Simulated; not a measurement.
Species: Md3+. Configuration: [Rn] 5f12.

Method: scalar-relativistic Kohn-Sham, PBE, spin-polarised, spherical densities, point nucleus; open shells are filled with parallel spins first (spin-orbit coupling, left out, can overturn this in heavy ions); computed with a radial shooting solver on a logarithmic mesh with Libxc functionals.

Energy parts (hartree):
part                       energy
total                 -35652.2805
kinetic                44092.3029
electron-nucleus      -92157.2898
Hartree                12973.2406
exchange-correlation    -560.5343

Orbitals (lengths in bohr, moments of r in powers of bohr; r(90%) holds 90 % of the orbital's charge):
orbital	occ.	eigenvalue (hartree)	r(90%)	<r>
1s down	1	-5392.010	0.0221	0.01176
1s up	1	-5392.010	0.0221	0.01176
2s up	1	-1047.055	0.0776	0.04938
2s down	1	-1047.054	0.0776	0.04938
2p up	3	-835.1617	0.0779	0.04751
2p down	3	-835.1613	0.0779	0.04751
3s up	1	-272.7476	0.188	0.1278
3s down	1	-272.7364	0.188	0.1278
3p up	3	-215.2456	0.202	0.1346
3p down	3	-215.2335	0.202	0.1346
3d up	5	-172.9913	0.190	0.1231
3d down	5	-172.9817	0.190	0.1231
4s up	1	-73.89663	0.392	0.2743
4s down	1	-73.88947	0.392	0.2743
4p up	3	-55.22272	0.433	0.3003
4p down	3	-55.21690	0.433	0.3003
4d up	5	-39.12023	0.457	0.3102
4d down	5	-39.11364	0.457	0.3102
4f up	7	-22.94268	0.459	0.2995
4f down	7	-22.93198	0.459	0.2995
5s up	1	-17.91013	0.782	0.5552
5s down	1	-17.87732	0.781	0.5549
5p up	3	-11.91634	0.897	0.6319
5p down	3	-11.87470	0.896	0.6315
5d up	5	-6.37548	1.06	0.7282
5d down	5	-6.32813	1.06	0.7279
6s up	1	-3.39863	1.72	1.211
6s down	1	-3.35955	1.73	1.215
6p up	3	-1.99176	2.19	1.523
6p down	3	-1.96499	2.21	1.531
5f up	7	-1.33610	1.63	1.029
5f down	5	-1.29123	1.65	1.036

The highest occupied level is 5f down at -35.136 eV. For comparison, the ionisation energy in NIST's Atomic Spectra Database is 40.0 eV (semi-empirical). In exact Kohn-Sham theory the highest level is minus the ionisation energy, but local and semilocal functionals leave it too shallow, through self-interaction and a potential that decays too fast; potentials with the right tail come closer.

Timing: the run behind this took 0.38 s of wall time on one thread (processor not recorded).
